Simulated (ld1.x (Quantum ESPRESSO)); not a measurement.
Am (Z = 95): TM pseudisation with BLYP, scalar-relativistic reference atom.

americium (Am), norm-conserving Troullier–Martins (Kleinman–Bylander form), made with ld1.x (Quantum ESPRESSO) 7.5 (BLYP, scalar-relativistic). Core [Xe] 4f14 5d10, reference 5f7 6s2 6p6 6d0 7s0 7p0 (charge +2). Waves: 6s (bound): rc 2.45 bohr; 6p (bound): rc 2.02 bohr; 6d (bound, empty): rc 3.90 bohr; 5f (bound): rc 1.75 bohr. Local part: all-electron potential smoothed inside 1.45 bohr (lloc = -1). Core correction: Bessel-smoothed model core inside 1.50 bohr.

Task: Does the generator finish with these settings?

Result: Yes, a potential is produced.

Task: What does a ghost test show?

Result: Ghost states, extra bound levels that the all-electron valence spectrum of the same l lacks: s at -108.1 eV, p at -14.1 eV. A true bound ghost makes a file unfit for plane-wave use. The logarithmic derivative shows an extra or strongly shifted pseudo pole above the reference energy (p near -1.00 Ry).

Its largest configuration-test error is +115 meV (5f6 6s2 6p6 6d0 7s0 7p0). 5 of 7 tests not solved or not reliable. Not counted: 5f6 6s2 6p6 6d1 7s2 7p0 (solver errors, printed error -2257 eV); 5f6 6s2 6p6 6d0 7s2 7p0 (solver errors, printed error -12.5 eV); 5f7 6s2 6p6 6d0 7s2 7p0 (solver errors, printed error -10.8 eV); 2 more.

The run behind this took 4.4 s of wall time on one thread (processor not recorded).
